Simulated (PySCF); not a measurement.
CH5ClSi, SMILES Cl[SiH2]C. Heavy atoms are numbered as in [SiH2:1]([CH3:2])[Cl:3]. Hydrogens are named by the atom that carries them.

Geometry: B3LYP-D3(BJ)/def2-TZVP.

All values below come from B3LYP/def2-TZVPD (PySCF).

Mulliken values depend strongly on the basis, most of all with diffuse functions as here. ESP charges are fitted to the potential on shells at 1.4 to 2.0 van der Waals radii. Atomic charges (e), one atom of each kind:

```json
[
 {"atom": "Si1 (SiH2)", "IAO": "[?]", "ESP fit": "0.49", "Mulliken": "0.57", "meta-Löwdin": "0.75"},
 {"atom": "C2 (CH3)", "IAO": "-0.74", "ESP fit": "-0.54", "Mulliken": "-0.74", "meta-Löwdin": "-0.60"},
 {"atom": "Cl3", "IAO": "[?]", "ESP fit": "-0.22", "Mulliken": "-0.30", "meta-Löwdin": "-0.32"},
 {"atom": "H on Si1", "IAO": "[?]", "ESP fit": "-0.10", "Mulliken": "-0.11", "meta-Löwdin": "-0.11"},
 {"atom": "H on C2", "IAO": "0.16", "ESP fit": "0.15", "Mulliken": "0.23", "meta-Löwdin": "0.13"}
]
```

Question: What belongs in the gaps? (The exact figures need the calculation; the answer reports its results.)

Answer: 
- Si1 (SiH2), IAO: 0.88
- Cl3, IAO: -0.34
- H on Si1, IAO: -0.14
